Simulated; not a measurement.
Species: the uranium ion U44+. Configuration: [Kr] 4d10 4f2. All-electron calculation, scalar-relativistic Kohn-Sham, PBE, spin-polarised, spherical densities, finite nucleus; open shells are filled with parallel spins first (spin-orbit coupling, left out, can overturn this in heavy ions); Fermi nuclear charge, rms radius 5.8571 fm. Program: a radial shooting solver on a logarithmic mesh with Libxc functionals.

Local quantities along the radius. ELF = 1/(1 + alpha^2) is the electron localisation function; alpha = (tau - tau_W)/tau_unif compares the Pauli kinetic energy density with that of the uniform gas (summed over spins); s = |grad rho|/(2 (3 pi^2)^(1/3) rho^(4/3)) is the reduced gradient. tau is taken from the large components.

r (bohr)     ELF    alpha       s
0.0006167  1.000  0.01773   1.204
0.000784   1.000  0.01913   1.056
0.0009966  1.000  0.02102  0.9352
0.001267   0.999  0.02360  0.8395
0.001611   0.999  0.02719  0.7657
0.002048   0.999  0.03234  0.7111
0.002603   0.998  0.03998  0.6741
0.003309   0.997  0.05182  0.6535
0.004207   0.995  0.07111  0.6488
0.005348   0.989   0.1045  0.6596
0.006798   0.973   0.1661  0.6850
0.008642   0.924   0.2864  0.7199
0.01099    0.784   0.5249  0.7460
0.01397    0.531   0.9393  0.7163
0.01775    0.351    1.358  0.5736
0.02257    0.373    1.296  0.3740
0.02846    0.555   0.8949  0.2821
0.03618    0.720   0.6244  0.3184
0.046      0.720   0.6233  0.4141
0.05848    0.526   0.9491  0.4711
0.07434    0.358    1.340  0.3494
0.0945     0.508   0.9847  0.2155
0.1201     0.716   0.6300  0.3085
0.1527     0.638   0.7532  0.5149
0.1942     0.264    1.668  0.5006
0.2468     0.429    1.155  0.1743
0.3138     0.766   0.5522  0.3385
0.3989     0.745   0.5856  0.7511
0.5071     0.415    1.188   1.659
0.6446     0.049    4.425   4.371
0.8195     0.001    32.87   15.41
1.042      0.000    560.7   79.70

On this mesh the ELF has minima near r = 0.020, 0.074, 0.22 bohr, which separate the shells, and maxima near 0.041 (0.74), 0.14 (0.72), 0.35 (0.79).

The calculation behind this needed 0.26 s on one thread of Arm Neoverse N1. The host was shared with other jobs.
